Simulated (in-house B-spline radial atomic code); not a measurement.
Atomic self-consistent-field run: U II (U+) (with a hole in an inner shell). Method: Dirac-Hartree-Fock, average of configuration, Fermi nucleus of rms radius 5.8571 fm. Calculated with an all-electron radial atomic-structure program (B-spline basis).

Command:
```bash
python run_scf.py task.json out
```
Settings (nuclear radius in fm, mass in u):
```
Z                92
configuration    1s2 2s2 2p6 3s2 3p6 3d10 4s1 4p6 4d10 4f14 5s2 5p6 5d10 5f3 6s2 6p6 6d1 7s2
hamiltonian      dirac
method           hf
spin_polarised   False
nucleus          fermi
rms_radius       5.8571
atomic_mass      238.05079
speed_of_light   137.035999084
```

Output (hartree, bohr):
```
 radial grid: 80 intervals, B-splines of order 8, outer radius 60 bohr

 iter        energy (Eh)    residual
    1      -27988.817371    1.73e+00
    2      -27995.426644    2.79e-01
    3      -27998.246813    8.29e-02
    4      -27998.498014    3.23e-02
    5      -27998.536229    8.41e-03
    6      -27998.540690    3.29e-03
    7      -27998.541100    1.14e-03
    8      -27998.541181    4.34e-04
    9      -27998.541192    5.62e-05
   10      -27998.541193    7.87e-06
   11      -27998.541193    6.94e-07

 total energy                    -27998.54119
 kinetic                           34198.8651
 electron-nucleus                 -72092.9893
 electron-electron                  9895.5830

 first-order corrections (not in the total)
   Gaunt                            41.9159
   retardation                      -4.4197
   frequency dependence             -1.0068
   self-energy                      33.7503
   Uehling                          -8.4074
   Wichmann-Kroll                    0.4480
   recoil                            0.0367

 orbital      occ     eigenvalue          <r>       <r^2>       <1/r>       r_max    small
 1s1/2      2.000     -4281.2493    0.0136582 0.000262025      122.41    0.008132  1.27e-01
 2s1/2      2.000      -807.9864    0.0565286  0.00385765     30.9587     0.04855  3.00e-02
 2p1/2      2.000      -778.3246    0.0458271  0.00266362      30.884      0.0347  3.01e-02
 2p3/2      4.000      -637.4733    0.0560131  0.00382516     22.7789     0.04359  2.55e-02
 3s1/2      2.000      -208.2067     0.147126   0.0249387     11.2699       0.137  1.03e-02
 3p1/2      2.000      -194.7991     0.138235    0.022408      11.179      0.1269  1.03e-02
 3p3/2      4.000      -161.9928     0.156452    0.028477     9.04655      0.1444  8.93e-03
 3d3/2      4.000      -140.7409      0.13513   0.0214348       8.929      0.1112  8.78e-03
 3d5/2      6.000      -134.1319     0.140525   0.0230531     8.49712      0.1159  8.44e-03
 4s1/2      1.000       -55.8086     0.320111    0.115878     4.82401      0.3049  3.73e-03
 4p1/2      2.000       -49.3714     0.317446    0.114743     4.72723      0.3007  3.65e-03
 4p3/2      4.000       -40.6564     0.352351    0.141026     4.01341       0.334  3.16e-03
 4d3/2      4.000       -31.0137     0.348621        0.14     3.83544      0.3218  2.95e-03
 4d5/2      6.000       -29.3896     0.359173    0.148363     3.68472      0.3316  2.82e-03
 4f5/2      6.000       -16.5493     0.347451    0.140933     3.41385      0.2822  2.47e-03
 4f7/2      8.000       -16.1276     0.352586    0.144972     3.35772      0.2865  2.42e-03
 5s1/2      2.000       -13.3966     0.664534    0.493747     2.15298      0.6326  1.21e-03
 5p1/2      2.000       -10.9314     0.690886    0.535426     2.03252      0.6493  1.10e-03
 5p3/2      4.000        -8.8220     0.763962    0.654367     1.77473      0.7165  9.39e-04
 5d3/2      4.000        -5.0273     0.851224     0.82197     1.55912      0.7711  7.53e-04
 5d5/2      6.000        -4.7003     0.877758     0.87367     1.50186      0.7941  7.12e-04
 5f5/2      1.286        -0.8654      1.26446     1.91094      1.0342      0.9931  3.62e-04
 5f7/2      1.714        -0.8300      1.29045     1.99344     1.01294       1.009  3.49e-04
 6s1/2      2.000        -2.5843      1.45684     2.36815    0.913723        1.34  2.98e-04
 6p1/2      2.000        -1.7584      1.60561     2.89236    0.820506       1.449  2.45e-04
 6p3/2      4.000        -1.3668      1.81798     3.71237    0.708883       1.624  1.91e-04
 6d3/2      0.400        -0.5048      2.61197     7.84647    0.487575       2.153  9.03e-05
 6d5/2      0.600        -0.4862      2.71046     8.43442     0.46716        2.24  8.27e-05
 7s1/2      2.000        -0.4420      3.71914     15.4624    0.337211       3.291  4.48e-05
```

Time taken, with all properties: 2 s on 1 thread of Arm Neoverse V2 (shared host).

For the Dirac Hamiltonian the kinetic term is c α·p + (β - 1)c².
